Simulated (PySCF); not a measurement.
In(F)(Cl)2(SH2) (Cl2FH2InS), SMILES S.[Cl][In]([Cl])[F] (of its parts, which are bonded in the computed structure), neutral, multiplicity 1. Atoms are numbered in the order given.

```xyz
7

In     0.2643     0.1509    -0.1162
F      0.6568     1.5509     1.2306
Cl     1.8105    -1.5941    -0.3488
Cl    -1.1800     0.8284    -1.8472
S     -1.6223    -0.5644     1.7809
H     -1.0650     0.5423     2.3436
H     -2.5591     0.1539     1.1144
```

The structure is a stationary point at B3LYP-D3(BJ)/def2-SVP. The structure was generated by enumeration; whether it is a known compound was not checked. The def2 effective core potentials stand for the cores of In; spin–orbit coupling is left out.

The numbers are results of B3LYP-D3(BJ)/def2-SVP in PySCF 2.14.0, not measurements.

Frequencies are harmonic and unscaled.

Computed normal modes with their intensities:
```csv
mode,ν (cm⁻¹),IR (km/mol),moving atoms (share of kinetic energy)
1,54,0.4,"S 42 %, Cl 41 %, In 9 %"
2,71,0.1,"Cl 39 %, S 28 %, In 18 %, F 12 %"
3,86,7.4,"Cl 75 %, In 20 %"
4,115,14.0,"F 62 %, Cl 19 %, In 10 %"
5,141,60.8,"F 58 %, In 22 %, Cl 12 %"
6,183,7.4,"S 76 %, In 17 %"
7,201,28.6,"H 86 %, F 9 %"
8,343,18.1,"Cl 89 %, In 8 %"
9,386,60.8,"Cl 68 %, In 29 %"
10,454,51.1,H 90 %
11,490,25.8,"H 87 %, F 10 %"
12,587,46.6,"F 77 %, In 15 %, H 8 %"
13,1195,0.1,H 97 %
14,2615,30.5,H 97 %
15,2669,9.0,H 97 %
```
